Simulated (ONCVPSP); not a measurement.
# Which change was made? (Th, ONCV)

```json
{
 "Element": "Th (Z = 90)",
 "Generator": "ONCVPSP 4.0.1",
 "Type": "optimised norm-conserving Vanderbilt (ONCV)",
 "Functional": "PBE",
 "Relativity": "scalar-relativistic",
 "Frozen core": "[Xe] 4f14 5d10",
 "Valence charge": "12",
 "Reference configuration": "6s2 6p6 6d2 7s1.5 7p0.5",
 "Partial waves": "6s+7s: rc 2.90 bohr, ncon 4, nbas 8, qcut 3.2 1/bohr, 3 projectors, debl 2.6 Ha; 6p+7p: rc 3.40 bohr, ncon 3, nbas 7, qcut 3.6 1/bohr, 2 projectors; 6d: rc 3.20 bohr, ncon 3, nbas 8, qcut 3.9 1/bohr, 2 projectors, debl 2.8 Ha; f scattering state at 0.14 Ha: rc 3.15 bohr, ncon 3, nbas 6, qcut 3.4 1/bohr, 2 projectors, debl 0.7 Ha",
 "Local potential": "polynomial inside 2.35 bohr (lpopt 4, dvloc0 0 Ha)",
 "Core correction": "Teter function, fcfact 3.5, rcfact 1.45"
}
```

In the f channel the program set the typed energies aside and used -0.164, 0.536 Ha.

Cutoffs, loose and tight: the cutoffs (Ha) at which the residual kinetic energy of the hardest occupied pseudo-wave falls to 1 and 0.1 mHa per electron. They do not see the model core or the augmentation charge, which bear on the density cutoff. Test errors are all-electron minus pseudo excitation energies from the reference, over the configurations 6s2 6p6 6d2 7s2 7p0; 6s2 6p6 6d2 7s1 7p0; 6s2 6p6 6d2 7s0 7p0; 5f1 6s2 6p6 6d2 7s0 7p0; variants that change the core or the reference have their own tests.

The base gives: outcome: generated, projector energies reset by the program; cutoff, loose: 4.6 Ha; cutoff, tight: 12 Ha; bound ghosts: none; GHOST(+) flags above zero: none; largest test error (meV): +778.

Problem. After one change the result is: outcome: generated, projector energies reset by the program; cutoff, loose: 5.4 Ha; cutoff, tight: 23 Ha; bound ghosts: none; GHOST(+) flags above zero: s; largest test error (meV): +634. Which change was it?
A. all radii but the core radius scaled by about 1.33 (s 3.84, p 4.52, d 4.24, f 4.18 bohr); local potential polynomial inside 3.12 bohr (lpopt 4, dvloc0 0 Ha)
B. all radii but the core radius scaled by about 0.89 (s 2.58, p 3.04, d 2.86, f 2.80 bohr); local potential polynomial inside 2.10 bohr (lpopt 4, dvloc0 0 Ha)
C. all radii but the core radius scaled by about 0.78 (s 2.26, p 2.66, d 2.50, f 2.46 bohr); local potential polynomial inside 1.84 bohr (lpopt 4, dvloc0 0 Ha)

Solution. B. The others give: all radii but the core radius scaled by about 0.78 (s 2.26, p 2.66, d 2.50, f 2.46 bohr); local potential polynomial inside 1.84 bohr (lpopt 4, dvloc0 0 Ha) → outcome: generated, projector energies reset by the program; cutoff, loose: 26 Ha; cutoff, tight: 35 Ha; bound ghosts: none; GHOST(+) flags above zero: s; largest test error (meV): +463 | all radii but the core radius scaled by about 1.33 (s 3.84, p 4.52, d 4.24, f 4.18 bohr); local potential polynomial inside 3.12 bohr (lpopt 4, dvloc0 0 Ha) → outcome: generated, projector energies reset by the program; cutoff, loose: 4.2 Ha; cutoff, tight: 5.0 Ha; bound ghosts: none; GHOST(+) flags above zero: none; largest test error (meV): +1020.

Timing: 4 timed runs behind this took 6.2 to 10 s of wall time each, on one thread (processor not recorded).
